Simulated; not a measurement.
The francium ion Fr67+, configuration [Ar] 3d2.

Method: Dirac Kohn-Sham, PBE, spin-unpolarised, spherical densities, point nucleus; open shells are shared between the two j in proportion to 2j + 1; computed with a radial shooting solver on a logarithmic mesh with Libxc functionals.

Energy parts (eV):
part                       energy
total                  -526304.51
kinetic                 649773.40
electron-nucleus      -1227312.13
Hartree                  57691.20
exchange-correlation     -6456.98

Orbitals (lengths in bohr, moments of r in powers of bohr; r(max) is where P^2 peaks):
orbital  occ.  eigenvalue (eV)    r(max)
1s1/2       2        -106522.9  0.008939
2s1/2       2        -23667.22   0.05257
2p1/2       2        -23015.86   0.03803
2p3/2       4        -20066.39   0.04624
3s1/2       2        -9136.768    0.1438
3p1/2       2        -8881.571    0.1330
3p3/2       4        -8119.089    0.1479
3d3/2     0.8        -7771.444    0.1127
3d5/2     1.2        -7603.098    0.1167

The highest occupied level is 3d5/2 at -7603.1 eV. For comparison, the ionisation energy in NIST's Atomic Spectra Database is 7850 eV (theoretical). In exact Kohn-Sham theory the highest level is minus the ionisation energy, but local and semilocal functionals leave it too shallow, through self-interaction and a potential that decays too fast; potentials with the right tail come closer. Summed over all electrons, <r^2> = 0.2889 bohr^2, which gives a Langevin (diamagnetic) susceptibility term of -0.229 x 10^-6 cm^3/mol.

Beside tabulated values, note that spin-unpolarised runs miss the spin-polarisation part of the exchange energy of open shells.

Run time: the run behind this took 0.07 s of wall time on one thread (processor not recorded).
